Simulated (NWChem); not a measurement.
BH$_{2}$OCl$_{2}$F; SMILES of its parts FB(Cl)Cl.O

```xyz
7

B      0.2116     0.0346     0.1839
F      1.0193    -0.0035     1.2687
Cl    -0.6556     1.5834    -0.0780
Cl    -0.7633    -1.4895    -0.0799
O      1.3321    -0.0818    -1.0663
H      1.2100    -0.9752    -1.4310
H      2.2137    -0.0458    -0.6613
```
Atoms are numbered in this order, from 1.

Results from NWChem. Pople sets run with spherical d functions. Structure relaxed at the PBE0/def2-SVP level. Vzz is the largest principal value of the second derivative of the potential at the nucleus (NWChem prints the opposite sign); η is the asymmetry. Non-relativistic.

### Question
What does the run give for Hartree-Fock/6-31G*? Quantities: Vzz B1 (a.u.); η B1; Vzz Cl3 (a.u.); η Cl3; Vzz Cl4 (a.u.); η Cl4; Vzz O5 (a.u.); η O5.

### Answer
The vzz B1 (a.u.) comes out as 0.198, the η B1 comes out as 0.19 and the vzz Cl3 (a.u.) is 2.247. The η Cl3 comes out as 0.07. The vzz Cl4 (a.u.) is 2.078. The η Cl4 comes out as 0.16, the vzz O5 (a.u.) is -1.539 and the η O5 is 0.58.
